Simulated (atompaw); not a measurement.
# Pseudopotential generation for zinc: PAW (atompaw), LDA (PW92), scalar-relativistic.

atompaw 4.2.0.5 was run on this input:

```
Zn 30
LDA-PW scalarrelativistic loggrid 1500 logderivrange -3 5 201
4 4 3 0 0 0
4 0 1
4 1 1
0 0 0
c
c
c
v
c
c
v
c
2
2.50 2.10 1.75 2.00
y
0.15
n
y
0.35
n
y
0.4
n
custom polynom2 7 10 vanderbiltortho sinc
3 -0.5 troulliermartins
2.50
1.60
2.50
2.40
2.50
PWSCFOUT
UPFDX 0.0125d0 UPFXMIN -7.d0 UPFZMESH 30.d0
END
```

Command:

```bash
atompaw < Zn.input > Zn.log
```

Resulting log (summary file):

```
[... start of the log left out ...]
 Total energy
   Total                    :    -3586.25949141559431
   Valence                  :     -138.03951273831879

 PAW parameters:
       lmax =            2
         rc =    2.5094956231593568
        irc =         1087
   rc_shape =    2.1044091646454213
    rc_vloc =    1.7499725042106897
    rc_core =    2.0011757162987696
   Vloc: Norm-conserving Troullier-Martins with l= 3;e=  -5.0000E-01
   Projector type: improved polynomial pseudization + Vanderbilt ortho.
   Sinc^2 compensation charge shape zeroed at   2.1044E+00

 Number of basis functions     5
 No.   n  nodes  l      Energy         Cp coeff         Occ
  1    4    3    0   -0.5616031E+00 -0.1878072E+02  0.1000000E+01
  2  999    4    0    0.1500000E+00 -0.4004764E+01  0.0000000E+00
  3    4    2    1   -0.1656530E+00 -0.1935731E+03  0.1000000E+01
  4  999    3    1    0.3500000E+00 -0.1809892E+02  0.0000000E+00
  5  999    1    2    0.4000000E+00  0.4332661E+01  0.0000000E+00

 Eigenvalues of overlap operator (in the basis of projectors):
    1       -8.76344606E+01
    2        1.33547438E+00
    3        1.64952374E+00
    4        2.82577125E+01
    5        1.31819467E+03

The overlap operator has at least one negative eigenvalue!
It might be not positive definite...
Program is stopping.
This probably means that your projectors are too similar
or that your PAW basis is incomplete.
Advice: try to change your input parameters (f.i. : reference energies).
```

The run stopped because the overlap operator built from these waves and projectors is not positive definite.

The run took about 6.9 s on one core of a shared server CPU.
